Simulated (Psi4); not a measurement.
P, charge +1, triplet (a state made from the parent by changing its charge; the spin is typed, not shown lowest); MP2/6-31G** (Psi4).

The Psi4 input:
```
memory 2 GB

molecule {
1 3
P     0.00000000    0.00000000    0.00000000
}

set {
  basis 6-31g**
  reference uhf
}

energy('mp2')
print_variables()
```

It wrote (shortened):

```
    SCF Algorithm Type (re)set to DF.

   => Loading Basis Set <=

    Name: 6-31G**
    Role: ORBITAL
    Keyword: BASIS

         ---------------------------------------------------------
                                   SCF
               by Justin Turney, Rob Parrish, Andy Simmonett
                          and Daniel G. A. Smith
                              UHF Reference
         ---------------------------------------------------------

  ==> Geometry <==

    Molecular point group: d2h
    Geometry (in Angstrom), charge = 1, multiplicity = 3:

       Center              X                  Y                   Z               Mass
    ------------   -----------------  -----------------  -----------------  -----------------
         P            0.000000000000     0.000000000000     0.000000000000    30.973761998420

  Running in d2h symmetry.

  Rotational constants: A = ************  B = ************  C = ************ [cm^-1]
  Rotational constants: A = ************  B = ************  C = ************ [MHz]
  Nuclear repulsion =    0.000000000000000

  Charge       = 1
  Multiplicity = 3
  Electrons    = 14
  Nalpha       = 8
  Nbeta        = 6

  ==> Algorithm <==

  SCF Algorithm Type is DF.
  DIIS enabled.
  MOM disabled.
  Fractional occupation disabled.
  Guess Type is CORE.
  Energy threshold   = 1.00e-08
  Density threshold  = 1.00e-08
  Integral threshold = 1.00e-12

  ==> Primary Basis <==

  Basis Set: 6-31G**
    Blend: 6-31G**
    Number of shells: 8
    Number of basis functions: 19
    Number of Cartesian functions: 19
    Spherical Harmonics?: false
    Max angular momentum: 2

   => Loading Basis Set <=

    Name: (6-31G** AUX)
    Role: JKFIT
    Keyword: DF_BASIS_SCF

  ==> Integral Setup <==

  SCF_SUBTYPE=INCORE selected. In-core MEM_DF algorithm will be used.
  Using in-core AOs.

  ==> MemDFJK: Density-Fitted J/K Matrices <==

    J tasked:                   Yes
    K tasked:                   Yes
    wK tasked:                   No
    Algorithm:                 Core
    Schwarz Cutoff:           1E-12
    Mask sparsity (%):       0.0000
    Fitting Condition:        1E-10

   => Auxiliary Basis Set <=

  Basis Set: (6-31G** AUX)
    Blend: CC-PVDZ-JKFIT
    Number of shells: 36
    Number of basis functions: 130
    Number of Cartesian functions: 130
    Spherical Harmonics?: false
    Max angular momentum: 3

  Minimum eigenvalue in the overlap matrix is 1.2344829550E-02.
  Reciprocal condition number of the overlap matrix is 3.5434943153E-03.
    Using symmetric orthogonalization.

  ==> Pre-Iterations <==

  SCF Guess: Core (One-Electron) Hamiltonian.

   -------------------------------------------------------
    Irrep   Nso     Nmo     Nalpha   Nbeta   Ndocc  Nsocc
   -------------------------------------------------------
     Ag         7       7       3       3       3       0
     B1g        1       1       0       0       0       0
     B2g        1       1       0       0       0       0
     B3g        1       1       0       0       0       0
     Au         0       0       0       0       0       0
     B1u        3       3       2       1       1       1
     B2u        3       3       1       1       1       0
     B3u        3       3       2       1       1       1
   -------------------------------------------------------
    Total      19      19       8       6       6       2
   -------------------------------------------------------

  ==> Iterations <==

                           Total Energy        Delta E     RMS |[F,P]|

   @DF-UHF iter   1:  -336.34798748593460   -3.36348e+02   3.56698e-01 ADIIS
   @DF-UHF iter   2:  -340.30614969836205   -3.95816e+00   3.33592e-02 DIIS/ADIIS
   @DF-UHF iter   3:  -340.32426668117012   -1.81170e-02   3.18687e-03 DIIS/ADIIS
   @DF-UHF iter   4:  -340.32475125596864   -4.84575e-04   6.49175e-04 DIIS/ADIIS
   @DF-UHF iter   5:  -340.32479649425841   -4.52383e-05   1.35689e-04 DIIS/ADIIS
   @DF-UHF iter   6:  -340.32479861298225   -2.11872e-06   1.23557e-05 DIIS
   @DF-UHF iter   7:  -340.32479862925817   -1.62759e-08   1.99603e-06 DIIS
   @DF-UHF iter   8:  -340.32479862961242   -3.54248e-10   2.24391e-07 DIIS
   @DF-UHF iter   9:  -340.32479862961634   -3.92220e-12   7.00091e-09 DIIS
  Energy and wave function converged.

  ==> Post-Iterations <==

   @Spin Contamination Metric:   7.610596721E-03
   @S^2 Expected:                2.000000000E+00
   @S^2 Observed:                2.007610597E+00
   @S   Expected:                1.000000000E+00
   @S   Observed:                1.000000000E+00

    Orbital Energies [Eh]
    ---------------------

    Alpha Occupied:

       1Ag   -80.378857     2Ag    -7.920707     1B3u   -5.820248
       1B1u   -5.820248     1B2u   -5.805835     3Ag    -1.137014
       2B1u   -0.723728     2B3u   -0.723728

    Alpha Virtual:

       2B2u   -0.341919     4Ag     0.078958     3B3u    0.157349
       3B1u    0.157349     3B2u    0.186244     1B2g    0.490345
       5Ag     0.490345     1B3g    0.519160     1B1g    0.519160
       6Ag     0.530784     7Ag     3.381107

    Beta Occupied:

       1Ag   -80.363166     2Ag    -7.903376     1B2u   -5.798451
       1B3u   -5.778001     1B1u   -5.778001     3Ag    -0.933364

    Beta Virtual:

       2B2u   -0.307439     2B1u   -0.251116     2B3u   -0.251116
       4Ag     0.114441     3B2u    0.198685     3B3u    0.236484
       3B1u    0.236484     5Ag     0.593422     1B3g    0.607035
       1B1g    0.607035     1B2g    0.654798     6Ag     0.654798
       7Ag     3.414644

    Final Occupation by Irrep:
             Ag   B1g   B2g   B3g    Au   B1u   B2u   B3u
    DOCC [     3,    0,    0,    0,    0,    1,    1,    1 ]
    SOCC [     0,    0,    0,    0,    0,    1,    0,    1 ]
    NA   [     3,    0,    0,    0,    0,    2,    1,    2 ]
    NB   [     3,    0,    0,    0,    0,    1,    1,    1 ]

  @DF-UHF Final Energy:  -340.32479862961634

   => Energetics <=

    Nuclear Repulsion Energy =              0.0000000000000000
    One-Electron Energy =                -465.7648744793054902
    Two-Electron Energy =                 125.4400758496891797
    Total Energy =                       -340.3247986296163390

  UHF NO Occupations:
  HONO-2 :    3 Ag 1.9961888
  HONO-1 :    2B1u 1.0000000
  HONO-0 :    2B3u 1.0000000
  LUNO+0 :    4 Ag 0.0038112
  LUNO+1 :    3B3u 0.0000005
  LUNO+2 :    3B1u 0.0000005
  LUNO+3 :    5 Ag 0.0000002

Computation Completed

Properties will be evaluated at   0.000000,   0.000000,   0.000000 [a0]

Properties computed using the SCF density matrix

 Multipole Moments:

 ------------------------------------------------------------------------------------
     Multipole            Electronic (a.u.)      Nuclear  (a.u.)        Total (a.u.)
 ------------------------------------------------------------------------------------

 L = 1.  Multiply by 2.5417464519 to convert [e a0] to [Debye]
 Dipole X            :          0.0000000            0.0000000            0.0000000
 Dipole Y            :          0.0000000            0.0000000            0.0000000
 Dipole Z            :          0.0000000            0.0000000            0.0000000
 Magnitude           :                                                    0.0000000

 ------------------------------------------------------------------------------------

  //>>>>>>>>>>>>>>>>>>>>>>>>>>>>>>>>>>>//
  //               DFMP2               //
  //<<<<<<<<<<<<<<<<<<<<<<<<<<<<<<<<<<<//

   => Loading Basis Set <=

    Name: (6-31G** AUX)
    Role: RIFIT
    Keyword: DF_BASIS_MP2

	 --------------------------------------------------------
	                          DF-MP2
	      2nd-Order Density-Fitted Moller-Plesset Theory

	        Rob Parrish, Justin Turney, Andy Simmonett,
	           Ed Hohenstein, and C. David Sherrill
	 --------------------------------------------------------

	 --------------------------------------------------------
	                 NBF =    19, NAUX =    76
	 --------------------------------------------------------
	   CLASS    FOCC     OCC    AOCC    AVIR     VIR    FVIR
	   ALPHA       0       8       8      11      11       0
	    BETA       0       6       6      13      13       0
	 --------------------------------------------------------

	-----------------------------------------------------------
	 ==================> DF-MP2 Energies <====================
	-----------------------------------------------------------
	 Reference Energy          =    -340.3247986296163390 [Eh]
	 Singles Energy            =      -0.0000000000000000 [Eh]
	 Same-Spin Energy          =      -0.0105109460767350 [Eh]
	 Opposite-Spin Energy      =      -0.0477608022395381 [Eh]
	 Correlation Energy        =      -0.0582717483162732 [Eh]
	 Total Energy              =    -340.3830703779325972 [Eh]
	-----------------------------------------------------------
	 ================> DF-SCS-MP2 Energies <==================
	-----------------------------------------------------------
	 SCS Same-Spin Scale       =       0.3333333333333333 [-]
	 SCS Opposite-Spin Scale   =       1.2000000000000000 [-]
	 SCS Same-Spin Energy      =      -0.0035036486922450 [Eh]
	 SCS Opposite-Spin Energy  =      -0.0573129626874457 [Eh]
	 SCS Correlation Energy    =      -0.0608166113796908 [Eh]
	 SCS Total Energy          =    -340.3856152409960032 [Eh]
	-----------------------------------------------------------

  Variable Map:
  ----------------------------------------------------------------------------
  "CURRENT CORRELATION ENERGY"           =>      -0.058271748316
  "CURRENT ENERGY"                       =>    -340.383070377933
  "CURRENT REFERENCE ENERGY"             =>    -340.324798629616
  "CUSTOM SCS-MP2 CORRELATION ENERGY"    =>      -0.060816611380
  "CUSTOM SCS-MP2 TOTAL ENERGY"          =>    -340.385615240996
  "DD SOLVATION ENERGY"                  =>       0.000000000000
  "HF KINETIC ENERGY"                    =>     340.147163788344
  "HF POTENTIAL ENERGY"                  =>    -680.471962417960
  "HF TOTAL ENERGY"                      =>    -340.324798629616
  "HF VIRIAL RATIO"                      =>       2.000522229377
  "MP2 CORRELATION ENERGY"               =>      -0.058271748316
  "MP2 DOUBLES ENERGY"                   =>      -0.058271748316
  "MP2 OPPOSITE-SPIN CORRELATION ENERGY" =>      -0.047760802240
  "MP2 SAME-SPIN CORRELATION ENERGY"     =>      -0.010510946077
  "MP2 SINGLES ENERGY"                   =>      -0.000000000000
  "MP2 TOTAL ENERGY"                     =>    -340.383070377933
  "NUCLEAR REPULSION ENERGY"             =>       0.000000000000
  "ONE-ELECTRON ENERGY"                  =>    -465.764874479305
  "PCM POLARIZATION ENERGY"              =>       0.000000000000
  "PE ENERGY"                            =>       0.000000000000
  "SCF ITERATION ENERGY"                 =>    -340.324798629616
  "SCF ITERATIONS"                       =>       9.000000000000
  "SCF TOTAL ENERGY"                     =>    -340.324798629616
  "SCS-MP2 CORRELATION ENERGY"           =>      -0.060816611380
  "SCS-MP2 TOTAL ENERGY"                 =>    -340.385615240996
  "TWO-ELECTRON ENERGY"                  =>     125.440075849689

  Array Variable Map:
  ----------------------------------------------------------------------------
  "CURRENT DIPOLE"                       =>       0.000000000000 ... 0.000000000000 1 by 3
  "SCF DIPOLE"                           =>       0.000000000000 ... 0.000000000000 1 by 3
  "SCF TOTAL ENERGIES"                   =>    -336.347987485935 ... -340.324798629616 1 by 9
```
